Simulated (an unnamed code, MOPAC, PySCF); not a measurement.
Positional isomers: silole cyano. Isolated molecules, 0 K electronic values unless said otherwise. Strings in code marks are SMILES.

Quantity: electronic energy of isomers of C5H5NSi relative to `N#C[SiH]1C=CC=C1`, in kcal/mol. The restricted reference of `N#CC1=CC=C[SiH2]1`, `N#CC1=C[SiH2]C=C1` and `N#C[SiH]1C=CC=C1` is unstable towards unrestricted orbitals. Semi-empirical values (MOPAC) are differences of heats of formation.

Level 1: B3LYP-D3(BJ)/def2-TZVP // B3LYP-D3(BJ)/def2-SVP (PySCF)
Level 2: frozen-core MP2/cc-pVTZ // B3LYP-D3(BJ)/def2-SVP (unnamed code)
Level 3: PM6 // B3LYP-D3(BJ)/def2-SVP (MOPAC)
Level 4: PM7 // B3LYP-D3(BJ)/def2-SVP (MOPAC)

```tsv
species	level 1	level 2	level 3	level 4
`N#CC1=CC=C[SiH2]1`	5.61	7.49	5.96	13.0
`N#CC1=C[SiH2]C=C1`	8.92	9.75	10.6	19.1
```
